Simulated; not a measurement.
`C[N](C)[Ti]1234([OH])([N](C)C)[C@H]5[C@@H]1[C@@H]2[C@@H]3[C@H]54` from Hartree–Fock to CCSD(T)

```xyz
31

C     0.933   -0.741    2.325
N     1.283   -0.134    1.057
C     2.554    0.527    1.154
Ti    0.011   -0.555   -0.298
O    -0.379   -2.366   -0.283
N    -1.570    0.185    0.491
C    -2.865   -0.204   -0.006
C    -1.623    1.430    1.207
C    -0.326    0.887   -2.140
C    -0.405   -0.439   -2.620
C     0.869   -1.029   -2.496
C     1.732   -0.081   -1.924
C     0.993    1.107   -1.702
H    -0.069   -1.175    2.294
H     0.933    0.007    3.132
H     1.643   -1.532    2.606
H     2.818    1.028    0.224
H     3.361   -0.179    1.400
H     2.542    1.286    1.951
H    -0.640   -2.788    0.538
H    -3.283    0.536   -0.709
H    -2.809   -1.165   -0.522
H    -3.587   -0.307    0.817
H    -2.335    1.374    2.044
H    -0.640    1.683    1.609
H    -1.951    2.265    0.566
H    -1.139    1.595   -2.090
H    -1.296   -0.933   -2.979
H     1.113   -2.055   -2.723
H     2.769   -0.243   -1.673
H     1.363    2.016   -1.253
```

Charge 0, multiplicity 1. Correlated methods include outer-core shells of Ti, which these sets cover unevenly. Scalar relativity is left out up to krypton. The structure was optimised at the PBE0-D4/def2-TZVP level. It is one conformer, not always the lowest. Frozen core, restricted reference, the Gaussian-basis code of the program.

```json
{"basis": "def2-SVP", "HF (Eh)": "-1383.00006", "MP2 corr.": "-2.14081"}
{"basis": "def2-TZVPP", "HF (Eh)": "-1383.71859", "MP2 corr.": "-2.67246"}
{"basis": "def2-QZVPP", "HF (Eh)": "-1383.75724", "MP2 corr.": "-2.85074"}
```

Problem. Estimate the CCSD correlation energy and the (T) correction in each basis where they were run (hartree).

Solution. 
| basis | CCSD corr. | (T) |
| --- | --- | --- |
| def2-SVP | -2.21857 | -0.10037 |
| def2-TZVPP | -2.71420 | -0.14527 |

Wall times of runs on this molecule (31 atoms): PBE0-D4/def2-SVP single point, 1.8 s; PBE0-D4/def2-TZVPP single point, 2.8 s; PBE0-D4/def2-QZVPP single point, 5.5 s; MP2/def2-QZVPP single point, 10 s; PBE0-D4/def2-TZVP relaxation, 58 s; CCSD(T)/def2-TZVPP single point, 5.6 min. They ran on one NVIDIA H100 GPU, with 10 threads of AMD EPYC 7R13. The hosts were shared with other jobs. The program was a development build.
